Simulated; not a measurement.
# One step, two centres

Four-centre ligand exchange, with the central atom changed down its group and all else kept; in the first member these bonds form or tighten: Cl–H, F–Si; these break or loosen: Cl–Si, F–H.

Gas-phase electronic energies, without zero-point energy, by CCSD(T) at an estimated basis limit (MP2 extrapolated from triple and quadruple zeta, plus CCSD(T) − MP2 in triple zeta); the program, def2-TZVPP and QZVPP, frozen cores, on PBE0-D4/def2-TZVP structures. Extrapolation: Hartree–Fock as exp(−7.88 √X), correlation as X^−2.97. All energies, in eV, count from the separated reactants, without counterpoise correction; the start and end structures are the complexes reached by relaxing down from the saddle, and deeper ones may exist. Brackets give SMILES, or, where every atom is bracketed, only which atoms are joined. Steps whose reference was doubtful or whose search ended elsewhere are left out.

| reactants | products | start structure | saddle | end structure |
| --- | --- | --- | --- | --- |
| CH₅ClSi ([CH3][SiH2][Cl]) + HF | CH₅FSi ([CH3][SiH2][F]) + HCl | -0.185 | ? | -0.506 |
| CH₅ClGe ([CH3][GeH2][Cl]) + HF | CH₅FGe ([CH3][GeH2][F]) + HCl | -0.234 | 1.124 | -0.034 |

Problem. What is the height of the saddle for CH₅ClSi ([CH3][SiH2][Cl]) + HF? (Judge from chemistry; the value comes from the calculation.)

Solution. By the calculation: 1.199 eV relative to the separated reactants, the higher of the two; above its start structure the barrier is 1.199 − (-0.185) ≈ 1.383 eV.

The saddle falls down the group: the larger centre, with longer and weaker bonds, takes on an extra partner at less cost.

T1 diagnostic: at most 0.012. The filled d shells of Ge are correlated in sets not built for that, so values that involve them are less sure.

For scale, one of the runs: CCSD(T)/def2-TZVPP, 236 basis functions, launched by `dft run in.yaml --threads 8 --pin off --events-out ev --progress --plain --max-ram 19148MiB`. The run took 99 s on 8 CPU threads of an Arm Neoverse V1 (shared host), with 4.4 GiB of host memory at its peak.
